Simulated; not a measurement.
The numbers below are computed, except where a source is named.
Correlation energies from several functionals, in hartree. Species: No+ [Rn] 5f14 7s1; Yb [Xe] 4f14 6s2; Ge17+ [Ne] 3s2 3p3; Tc [Kr] 4d5 5s2. Level of theory: non-relativistic Kohn-Sham, LDA (Slater exchange, Perdew-Wang correlation), spin-polarised, spherical densities, point nucleus (a radial shooting solver on a logarithmic mesh with Libxc functionals). Every spin shell is full or empty, so the densities are truly spherical. Functionals are evaluated on that one density, not self-consistently.

[
 {"functional": "PW92", "No+": "-10.935", "Yb": "-7.1099", "Ge17+": "-1.5377", "Tc": "-3.9376"},
 {"functional": "VWN5", "No+": "-10.978", "Yb": "-7.1395", "Ge17+": "-1.5447", "Tc": "-3.9556"},
 {"functional": "Chachiyo", "No+": "-10.826", "Yb": "-7.0279", "Ge17+": "-1.5131", "Tc": "-3.8785"},
 {"functional": "P86", "No+": "-7.3725", "Yb": "-4.6523", "Ge17+": "-0.79736", "Tc": "-2.4439"},
 {"functional": "AM05", "No+": "-10.361", "Yb": "-6.6765", "Ge17+": "-1.3992", "Tc": "-3.6543"},
 {"functional": "OP (B88)", "No+": "-5.5461", "Yb": "-3.6477", "Ge17+": "-0.68343", "Tc": "-2.0041"},
 {"functional": "TPSS", "No+": "-6.5858", "Yb": "-4.1267", "Ge17+": "-0.63337", "Tc": "-2.1473"},
 {"functional": "SCAN", "No+": "-6.6630", "Yb": "-4.1985", "Ge17+": "-0.64025", "Tc": "-2.1618"},
 {"functional": "r2SCAN", "No+": "-6.6685", "Yb": "-4.2172", "Ge17+": "-0.64689", "Tc": "-2.1790"}
]

Run times: 4 timed runs behind this took 0.17 to 0.51 s of wall time each, on one thread (processor not recorded).
